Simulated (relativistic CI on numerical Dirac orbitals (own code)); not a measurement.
# Level scheme of Fr²⁶⁺

Method of calculation: Dirac-Coulomb-Breit CI, separate exchange-only KLI orbitals for each configuration, model QED (radiative potential, 1s self-energy scaled to tabulated hydrogen-like ionisation energies), unscaled Slater integrals (own radial code, finite nucleus).

Configuration list (outside the closed core [Kr]): 4d10 4f14 5s, 4d10 4f14 5p, 4d10 4f13 5s2, 4d10 4f14 5d, 4d10 4f12 5s 5p2, 4d10 4f13 5s 5p, 4d10 4f14 5f, 4d10 4f12 5s2 5p, 4d10 4f13 5p2, 4d10 4f14 5g, 4d10 4f12 5s 5d2, 4d10 4f12 5s2 5d, 4d10 4f13 5p 5d, 4d10 4f13 5s 5d, 4d10 4f14 6s, 4d10 4f12 5s 5p 5d, 4d10 4f12 5s 5f2, 4d10 4f12 5s2 5f, 4d10 4f13 5d2, 4d10 4f13 5p 5f, 4d10 4f14 6p, 4d9 4f14 5s2, 4d10 4f13 5s 5f, 4d10 4f13 5s 6s, 4d9 4f13 5s2 5p, 4d10 4f14 6d, 4d9 4f14 5p2, 4d10 4f12 5s 5p 5f, 4d10 4f13 5s 6p, 4d9 4f14 5s 5p, 4d10 4f14 6f, 4d9 4f13 5s 5p2, 4d10 4f14 7s, 4d10 4f13 5s 5g, 4d10 4f12 5s 5p 5g, 4d9 4f13 5s2 5d. Levels of other configurations are missing.

The lowest level is 4d10 4f14 5s 2S_1/2, with 100 % of that term; Hund's rules for 4d10 4f14 5s give 2S with J = 1/2, in agreement.

| No. | Configuration | Term | J | E (cm⁻¹) | % | Next component (%) | Landé g | jj configuration (%) |
| --- | --- | --- | --- | --- | --- | --- | --- | --- |
| 1 | 4d10 4f14 5s | 2S | 1/2 | 0 | 100 |  | 1.999 | 5s (100) |
| 2 | 4d10 4f14 5p | 2P° | 1/2 | 474419 | 100 |  | 0.663 | 5p1/2 (100) |
| 3 | 4d10 4f13 5s2 | 2F° | 7/2 | 730161 | 99 | 1 4d10 4f13 5p2 2F° | 1.139 | 4f7/2^7 (99) |
| 4 | 4d10 4f13 5s2 | 2F° | 5/2 | 792596 | 99 | 1 4d10 4f13 5p2 2F° | 0.852 | 4f5/2^5 4f7/2^8 (99) |
| 5 | 4d10 4f14 5p | 2P° | 3/2 | 871487 | 100 |  | 1.332 | 5p3/2 (100) |
| 6 | 4d10 4f13 5s 5p | 4D | 7/2 | 1148943 | 37 | 26 4F | 1.205 | 4f7/2^7 5s 5p1/2 (100) |
| 7 | 4d10 4f13 5s 5p | 2G | 7/2 | 1181674 | 35 | 28 4D | 1.103 | 4f7/2^7 5s 5p1/2 (97) |
| 8 | 4d10 4f13 5s 5p | 4G | 9/2 | 1184049 | 37 | 36 2G | 1.189 | 4f7/2^7 5s 5p1/2 (98) |
| 9 | 4d10 4f13 5s 5p | 2D | 5/2 | 1186429 | 30 | 24 4F | 1.087 | 4f7/2^7 5s 5p1/2 (96) |
| 10 | 4d10 4f13 5s 5p | 4G | 5/2 | 1213900 | 57 | 19 2F | 0.760 | 4f5/2^5 4f7/2^8 5s 5p1/2 (97) |
| 11 | 4d10 4f13 5s 5p | 2D | 5/2 | 1247976 | 34 | 21 4G | 1.010 | 4f5/2^5 4f7/2^8 5s 5p1/2 (97) |
| 12 | 4d10 4f13 5s 5p | 2G | 7/2 | 1248825 | 42 | 31 4G | 0.990 | 4f5/2^5 4f7/2^8 5s 5p1/2 (97) |
| 13 | 4d10 4f13 5s 5p | 4F | 3/2 | 1252502 | 49 | 36 2D | 0.661 | 4f5/2^5 4f7/2^8 5s 5p1/2 (98) |
| 14 | 4d10 4f13 5s 5p | 4G | 11/2 | 1546667 | 100 |  | 1.270 | 4f7/2^7 5s 5p3/2 (100) |
| 15 | 4d10 4f13 5s 5p | 2D | 3/2 | 1555835 | 67 | 32 4D | 0.919 | 4f7/2^7 5s 5p3/2 (96) |
| 16 | 4d10 4f13 5s 5p | 4D | 5/2 | 1559881 | 41 | 29 2F | 1.155 | 4f7/2^7 5s 5p3/2 (97) |
| 17 | 4d10 4f13 5s 5p | 4F | 7/2 | 1566158 | 33 | 32 2F | 1.223 | 4f7/2^7 5s 5p3/2 (99) |
| 18 | 4d10 4f13 5s 5p | 4F | 9/2 | 1567230 | 59 | 24 2G | 1.249 | 4f7/2^7 5s 5p3/2 (100) |
| 19 | 4d10 4f13 5s 5p | 4D | 1/2 | 1598471 | 100 |  | -0.009 | 4f5/2^5 4f7/2^8 5s 5p3/2 (100) |
| 20 | 4d10 4f14 5d | 2D | 3/2 | 1607111 | 98 | 2 4d10 4f13 5s 5p 2D | 0.800 | 5d3/2 (98) |
| 21 | 4d10 4f13 5s 5p | 4D | 3/2 | 1612915 | 50 | 30 4F | 0.879 | 4f5/2^5 4f7/2^8 5s 5p3/2 (95) |
| 22 | 4d10 4f13 5s 5p | 2G | 9/2 | 1617944 | 56 | 43 4G | 1.135 | 4f5/2^5 4f7/2^8 5s 5p3/2 (93) |
| 23 | 4d10 4f13 5s 5p | 2F | 5/2 | 1624671 | 30 | 26 2D | 1.049 | 4f5/2^5 4f7/2^8 5s 5p3/2 (67) |
| 24 | 4d10 4f13 5s 5p | 4F | 7/2 | 1630170 | 32 | 29 2F | 1.103 | 4f5/2^5 4f7/2^8 5s 5p3/2 (99) |
| 25 | 4d10 4f13 5s 5p | 2D | 5/2 | 1632644 | 58 | 35 4F | 1.124 | 4f7/2^7 5s 5p3/2 (66) |
| 26 | 4d10 4f13 5s 5p | 2G | 9/2 | 1636528 | 84 | 14 4F | 1.140 | 4f7/2^7 5s 5p3/2 (92) |
| 27 | 4d10 4f13 5s 5p | 2F | 7/2 | 1651272 | 72 | 18 2G | 1.114 | 4f7/2^7 5s 5p3/2 (96) |
| 28 | 4d10 4f13 5p2 | 2F° | 7/2 | 1681079 | 35 | 20 4F° | 1.142 | 4f7/2^7 5p1/2^2 (99) |
| 29 | 4d10 4f14 5d | 2D | 5/2 | 1683360 | 96 | 3 4d10 4f13 5s 5p 2D | 1.196 | 5d5/2 (96) |
| 30 | 4d10 4f13 5s 5p | 2D | 3/2 | 1692075 | 76 | 21 4F | 0.717 | 4f5/2^5 4f7/2^8 5s 5p3/2 (97) |
| 31 | 4d10 4f13 5s 5p | 2G | 7/2 | 1699477 | 71 | 17 2F | 0.950 | 4f5/2^5 4f7/2^8 5s 5p3/2 (97) |
| 32 | 4d10 4f13 5s 5p | 2F | 5/2 | 1713513 | 77 | 9 4G | 0.874 | 4f5/2^5 4f7/2^8 5s 5p3/2 (97) |
| 33 | 4d10 4f13 5p2 | 2F° | 5/2 | 1747886 | 39 | 30 4G° | 0.851 | 4f5/2^5 4f7/2^8 5p1/2^2 (99) |
| 34 | 4d10 4f12 5s2 5p | 4G° | 11/2 | 1941767 | 60 | 19 2H° | 1.201 | 4f7/2^6 5p1/2 (96) |
| 35 | 4d10 4f12 5s2 5p | 2I° | 13/2 | 1948501 | 44 | 28 4I° | 1.117 | 4f7/2^6 5p1/2 (95) |
| 36 | 4d10 4f12 5s2 5p | 2F° | 7/2 | 1955538 | 32 | 32 4D° | 1.193 | 4f7/2^6 5p1/2 (99) |
| 37 | 4d10 4f12 5s2 5p | 2G° | 9/2 | 1960098 | 35 | 27 2H° | 1.087 | 4f7/2^6 5p1/2 (99) |
| 38 | 4d10 4f12 5s2 5p | 2D° | 3/2 | 1993772 | 42 | 26 2P° | 1.018 | 4f7/2^6 5p1/2 (91) |
| 39 | 4d10 4f12 5s2 5p | 2F° | 5/2 | 1995975 | 45 | 25 4G° | 0.907 | 4f7/2^6 5p1/2 (90) |
| 40 | 4d10 4f12 5s2 5p | 4I° | 11/2 | 2004810 | 53 | 20 2I° | 0.993 | 4f5/2^5 4f7/2^7 5p1/2 (99) |
| 41 | 4d10 4f12 5s2 5p | 4G° | 9/2 | 2005937 | 34 | 31 4H° | 1.046 | 4f5/2^5 4f7/2^7 5p1/2 (99) |
| 42 | 4d10 4f12 5s2 5p | 4G° | 7/2 | 2016030 | 31 | 25 2G° | 1.025 | 4f5/2^5 4f7/2^7 5p1/2 (98) |
| 43 | 4d10 4f12 5s2 5p | 2H° | 9/2 | 2020962 | 32 | 25 2G° | 0.995 | 4f5/2^5 4f7/2^7 5p1/2 (97) |
| 44 | 4d10 4f12 5s2 5p | 4F° | 5/2 | 2021972 | 40 | 29 4D° | 1.131 | 4f5/2^5 4f7/2^7 5p1/2 (98) |
| 45 | 4d10 4f12 5s2 5p | 2F° | 7/2 | 2027986 | 29 | 29 4G° | 1.057 | 4f5/2^5 4f7/2^7 5p1/2 (99) |

Energies count from the lowest computed level; ° marks odd parity. Filled j subshells are mostly left out of the jj labels.

The mean weight of the leading LS term, summed over parents, in these 45 levels is 57 %, and that of the leading jj configuration (from the same eigenvectors) 96 %, so jj coupling describes them better and the LS labels are nominal.

At this charge transitions that keep the count of f electrons are usually good to a few per cent. Levels that differ in their count of f electrons can be misplaced by several ten thousand cm⁻¹, since the correlation energy of f electrons is missing or only estimated; rates across such gaps can be off by orders of magnitude.

LS names give the leading component of a level, which can be under half, so a name can repeat, a term be missing and a line seem to break the LS rules.

Run time: the run behind this took 15 s of wall time on one thread (processor not recorded).
